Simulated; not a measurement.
Reactions of GeH8OSi2, SMILES `[SiH3][SiH2][O][GeH3]`.

Isolated molecules relaxed with PBE0-D4/def2-TZVP; ΔE leaves out vibrations. CCSD(T)/CBS adds triple-zeta CCSD(T) − MP2 to the extrapolated MP2 energy (def2 sets, frozen cores). Functionals use def2-TZVPP. B3LYP here is the variant with VWN-RPA as its local correlation; programs differ in this. def2 core potentials past Kr. For Ge, In outer-core shells are correlated without core-valence functions, which leaves a few kJ/mol of doubt a bond. Scalar relativity is left out up to krypton. Each species was taken in one conformer, which may not be the lowest.

```tsv
reaction	B3LYP-D4 (kJ/mol)	r2SCAN-D4 (kJ/mol)	CCSD(T)/CBS(def2) (kJ/mol)
`[SiH3][SiH2][O][GeH3]` + `BC[SiH](O)F` → `BC[SiH2][SiH3]` + `O[SiH](F)[O][GeH3]`	-34	-37	-37
`[SiH3][SiH2][O][GeH3]` + `C[O][In]([OH])[OH]` → `C[O][In]([OH])[O][SiH3]` + `[SiH3][O][GeH3]`	-103	-99	-107
`[SiH3][SiH2][O][GeH3]` + `CCS` → `S[SiH2][O][GeH3]` + `CC[SiH3]`	-114	-117	-118
`[SiH3][SiH2][O][GeH3]` + `[F][GeH2][SH]` → `[F][GeH2][S][GeH3]` + `O[SiH2][SiH3]`	-11	-16	-15
`[SiH3][SiH2][O][GeH3]` + `OC(=S)O[SiH3]` → `OC(=S)[O][GeH3]` + `[SiH3]O[SiH2][SiH3]`	-9	-6	-5
`[SiH3][SiH2][O][GeH3]` + `BCOCO` → `BCO[SiH2][SiH3]` + `OC[O][GeH3]`	37	37	39
```

Largest T1 diagnostic: 0.017, for `C[O][In]([OH])[OH]`.

Wall times of runs on species here (6 to 14 atoms): PBE0-D4/def2-TZVPP single point (19 runs), 1.6 to 12 s each; PBE0-D4/def2-TZVP vibrational analysis (14 runs), 48 s to 3.8 min each. They ran on 2 to 4 threads of various AMD EPYC, Arm Neoverse and Intel Xeon processors (where recorded). Some hosts were shared with other jobs. The program was a development build.
